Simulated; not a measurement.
Values are calculated unless marked as measured or tabulated.
Correlation energies from several functionals, in hartree. Species: Hs+ [Rn] 5f14 6d5 7s2; K4+ [Ne] 3s2 3p3; Tl2+ [Xe] 4f14 5d10 6s1; Lr3+ [Rn] 5f14; Rf2+ [Rn] 5f14 7s2. Level of theory: non-relativistic Kohn-Sham, PBE, spin-polarised, spherical densities, point nucleus (a radial shooting solver on a logarithmic mesh with Libxc functionals). Every spin shell is full or empty, so the densities are truly spherical. Functionals are evaluated on that one density, not self-consistently.

functional,Hs+,K4+,Tl2+,Lr3+,Rf2+
PW92,-11.620,-1.2617,-8.3462,-10.980,-11.119
VWN5,-11.665,-1.2682,-8.3804,-11.023,-11.163
PZ,-11.631,-1.2547,-8.3526,-10.994,-11.135
Wigner,-5.7294,-0.71596,-4.2791,-5.4642,-5.5505
Chachiyo,-11.501,-1.2371,-8.2560,-10.871,-11.010
PBE,-7.0232,-0.57326,-4.9159,-6.6199,-6.6931
LYP,-5.9406,-0.63292,-4.3363,-5.6298,-5.7077
P86,-7.8576,-0.65935,-5.5163,-7.4004,-7.4936
PW91,-7.5089,-0.63821,-5.2737,-7.0802,-7.1599
OP (B88),-5.8519,-0.60547,-4.2585,-5.5637,-5.6234
TPSS,-7.0174,-0.57968,-4.9123,-6.6163,-6.6905
SCAN,-7.0931,-0.57419,-4.9392,-6.6777,-6.7678
Tao-Mo,-6.8995,-0.52768,-4.8075,-6.5038,-6.5757

Time and hardware: 5 timed runs behind this needed 0.19 to 0.53 s of wall time each (median 0.5 s), on one thread (processor not recorded).
